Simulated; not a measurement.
Reaction (redistribution): `O[B](F)[InH2]` + `CBBO` → `OBB(O)F` + `C[BH][InH2]`

Program: an electronic-structure code. Geometries: PBE0-D4/def2-TZVP. ΔE: electronic, gas phase. CCSD(T)/CBS adds triple-zeta CCSD(T) − MP2 to the extrapolated MP2 energy (def2 sets, frozen cores). DFT in def2-TZVPP. B3LYP here is the variant with VWN-RPA as its local correlation; programs differ in this. HSE06 is defined as in plane-wave codes. Elements past krypton have def2 core potentials. For In outer-core shells are correlated without core-valence functions, which leaves a few kJ/mol of doubt a bond. One conformer a species, not always the lowest.

`O[B](F)[InH2]`:

```xyz
7

O     1.890    0.178    0.627
B     0.869    0.455   -0.214
F     1.176    1.294   -1.202
In   -1.286   -0.303   -0.182
H     1.668   -0.425    1.338
H    -1.774   -1.727   -1.036
H    -2.543    0.529    0.668
```

`CBBO`:

```xyz
10

C    -1.133    0.377    0.894
B     0.367    0.212    0.497
B     0.929    0.050   -1.079
O     1.107   -1.088   -1.801
H    -1.296    1.068    1.725
H    -1.826    0.605    0.082
H    -1.419   -0.612    1.290
H     1.166    0.224    1.401
H     1.227    1.057   -1.680
H     0.878   -1.892   -1.329
```

`OBB(O)F`:

Z-matrix (Å, degrees):
```
B
B 1 1.723
O 1 1.358 2 114.3
H 1 1.203 2 126.7 3 180.0
F 2 1.331 1 122.3 3 179.8
O 2 1.352 1 121.9 3 -0.2
H 3 0.961 1 114.4 2 180.0
H 6 0.962 2 111.6 1 0.0
```

`C[BH][InH2]`:

```xyz
9

C     0.500   -1.410   -0.158
B     0.593    0.135   -0.297
In   -0.999    1.611    0.287
H     1.041   -1.952   -0.941
H     1.063   -1.616    0.770
H    -0.491   -1.846   -0.026
H     1.638    0.580   -0.696
H    -2.170    2.242   -0.828
H    -1.176    2.256    1.889
```

```tsv
level	ΔE (kJ/mol)	difference from CCSD(T)/CBS
LDA (SPW92)	-7.5	4.8
PBE-D4	-4.9	7.4
revPBE-D4	-5.4	6.9
BLYP-D4	-5.4	6.9
r2SCAN-D4	-6.7	5.6
B97M-V	-5.4	6.9
PBE0-D4	-6.8	5.5
B3LYP-D4	-6.9	5.4
r2SCANh-D4	-7.3	5.0
r2SCAN0-D4	-8.1	4.2
CAM-B3LYP-D4	-8.0	4.3
ωB97M-V	-7.2	5.1
B2PLYP	-8.7	3.6
PBE-QIDH	-10.0	2.3
PBE	-4.3	8.0
revPBE	-2.9	9.4
BLYP	-3.9	8.4
r2SCAN	-6.6	5.7
PBE0	-6.3	6.0
B3LYP	-5.9	6.4
r2SCANh	-7.2	5.1
r2SCAN0	-8.0	4.3
HSE06	-6.3	6.0
BHLYP	-8.3	4.0
CAM-B3LYP	-7.5	4.8
LC-ωPBE	-7.5	4.8
RPA@PBE/def2-TZVPP	-14.3	-2.0
HF/def2-SVP	-16.0	-3.7
MP2/def2-SVP	-17.3	-5.0
CCSD/def2-SVP	-17.9	-5.6
CCSD(T)/def2-SVP	-17.8	-5.5
MP2/def2-TZVPP	-12.9	-0.6
SCS-MP2/def2-TZVPP	-12.6	-0.3
CCSD/def2-TZVPP	-12.8	-0.5
CCSD(T)/def2-TZVPP	-12.7	-0.4
HF/def2-QZVPP	-10.0	2.3
MP2/def2-QZVPP	-12.6	-0.3
HF/CBS(def2)	-10.0	2.3
MP2/CBS(def2)	-12.5	-0.2
CCSD/CBS(def2)	-12.5	-0.2
CCSD(T)/CBS	-12.3	0
```

Largest T1 diagnostic among the species: 0.014.

Leaving LDA and LC-ωPBE aside and taking each functional with its dispersion term where it has one, the values spread over 5.1 kJ/mol, from PBE-QIDH to PBE-D4. LDA lies −3.2 kJ/mol from PBE without D4. From BLYP to BHLYP (50 % exact exchange), in def2-TZVPP and without D4, ΔE moves by −4.4 kJ/mol. At CCSD(T), def2-SVP lies −5.5 kJ/mol from the extrapolated value and def2-TZVPP −0.4 kJ/mol.

CCSD(T)/CBS has its own doubt, a few kJ/mol and more with outer-core shells, so smaller differences from it don't rank the levels.

Wall times of runs on species here (7 to 10 atoms): revPBE-D4/def2-TZVPP single point (4 runs), 1.4 to 2.2 s each; PBE0-D4/def2-TZVPP single point (4 runs), 1.8 to 2.8 s each; CCSD(T)/def2-SVP single point (4 runs), 2.8 to 4.6 s each; r2SCAN-D4/def2-TZVPP single point (4 runs), 2.6 to 5.5 s each; MP2/def2-QZVPP single point (4 runs), 13 to 20 s each; PBE0-D4/def2-TZVP vibrational analysis (4 runs), 72 s to 1.9 min each. They ran on 2 threads of various Arm Neoverse and Intel Xeon processors. The hosts were shared with other jobs. The program was a development build.
